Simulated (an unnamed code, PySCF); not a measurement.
Pulling on the B1–H2 bond in BH6N (SMILES B.N) (multiplicity 1 held, fragments rigid). Energies count from the point at 1.208 Å.
Geometry at that point (charge 0, multiplicity 1):
```xyz
8

B      0.2411     0.7165     0.5414
H      1.0605     0.2665     1.3068
H      0.6902     1.5428    -0.2170
H     -0.7851     1.0601     1.0786
N     -0.1889    -0.5612    -0.4241
H     -0.5824    -1.3176     0.1283
H      0.6167    -0.9253    -0.9248
H     -0.8834    -0.2803    -1.1103
```

U- levels take the lowest unrestricted solution at each point, which mixes spins at long bonds. Active spaces are followed from a long bond inwards. Curves can end on different states.

Frozen-core correlation. Rows in 3-21G, 6-31G* carry no dispersion term and start afresh at each structure (6-31G* with six Cartesian d functions). MP2/6-31G* freezes PySCF's default core.

Programs: unnamed code (Gaussian orbitals); PySCF for 3-21G rows, 6-31G* rows. Each number belongs to the level named beside it.

Other levels give for the energy at R = 3.866 Å: U-PBE/cc-pVTZ 103.17; U-B3LYP/cc-pVTZ 105.66; U-wB97X-V/cc-pVTZ 109.31; FIC-MRCISD+Q on CASSCF(2,2)/cc-pVTZ 106.35 kcal/mol.

Common cheap choices:

```json
[
 {"level": "R-HF/3-21G", "energy at R = 3.866 Å (kcal/mol)": "164.76"},
 {"level": "R-HF/6-31G*", "energy at R = 3.866 Å (kcal/mol)": "161.13"},
 {"level": "U-HF/6-31G*", "energy at R = 3.866 Å (kcal/mol)": "88.25"},
 {"level": "R-BP86/6-31G*", "energy at R = 3.866 Å (kcal/mol)": "120.88"},
 {"level": "R-B3LYP/6-31G*", "energy at R = 3.866 Å (kcal/mol)": "131.25"},
 {"level": "U-B3LYP/6-31G*", "energy at R = 3.866 Å (kcal/mol)": "108.57"},
 {"level": "R-MP2/6-31G*", "energy at R = 3.866 Å (kcal/mol)": "141.35"}
]
```

Doubts at one or more of the structures used: a restricted determinant that unrestricted orbitals would lower (R-HF/3-21G, R-HF/6-31G*, R-BP86/6-31G*, R-B3LYP/6-31G*, R-MP2/6-31G*); a spin-contaminated determinant (U-HF/6-31G*, U-B3LYP/6-31G*, U-PBE/cc-pVTZ, U-B3LYP/cc-pVTZ, U-wB97X-V/cc-pVTZ).

The unnamed code is a first-principles code.
